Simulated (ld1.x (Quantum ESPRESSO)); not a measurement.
**Lu (Z = 71): excitation energies, all-electron against TM**

- Element: lutetium (Lu)
- Generator: ld1.x (Quantum ESPRESSO) 7.5
- Type: norm-conserving Troullier–Martins (Kleinman–Bylander form)
- Functional: PBE
- Relativity: scalar-relativistic
- Frozen core: [Kr] 4d10
- Valence charge: 25
- Reference configuration: 4f14 5s2 5p6 5d1 6s2 6p0
- Partial waves: 5p (bound): rc 1.40 bohr; 5d (bound): rc 2.90 bohr; 4f (bound): rc 1.00 bohr; 5s (bound): rc 1.25 bohr
- Local potential: the s channel
- Core correction: a·sin(br)/r model core, default radius (core density twice the valence density)

Occupied shells without a wave of their own: 6s. They enter only through the test configuration that unscreens the potential, and ld1.x also counts them in the model core charge.

Energies are relative to the spin-unpolarised reference configuration 4f14 5s2 5p6 5d1 6s2 6p0; without spin polarisation the order of configurations can differ from experiment. Not all tests gave a result: 3 of 7 tests not solved or not reliable.

ld1.x takes every shell without a wave as core, so the model core holds the 6s electrons as well and exchange and correlation see them twice. This cancels in the reference configuration, but the file is broken for other ones, and its errors say nothing about a proper core correction.

```
   valence configuration  charge  ΔE all-electron (eV)  error AE − PS (meV)
4f14 5s2 5p6 5d1 6s0 6p0      +2                20.644                 -736
4f14 5s2 5p6 5d0 6s0 6p0      +3                40.601                -1129
4f14 5s2 5p6 5d0 6s2 6p1       0                 0.947                 -6.4
4f13 5s2 5p6 5d0 6s0 6p0      +4                87.317                -1463
```

Levels in the configuration 4f13 5s2 5p6 5d0 6s0 6p0:

| level | all-electron (eV) | pseudo (eV) |
| --- | --- | --- |
| 4f | -57.560 | -58.188 |
| 5s | -105.687 | -105.837 |
| 5p | -74.657 | -74.782 |

Run time: the calculation behind this needed 2.2 s on one thread (processor not recorded).
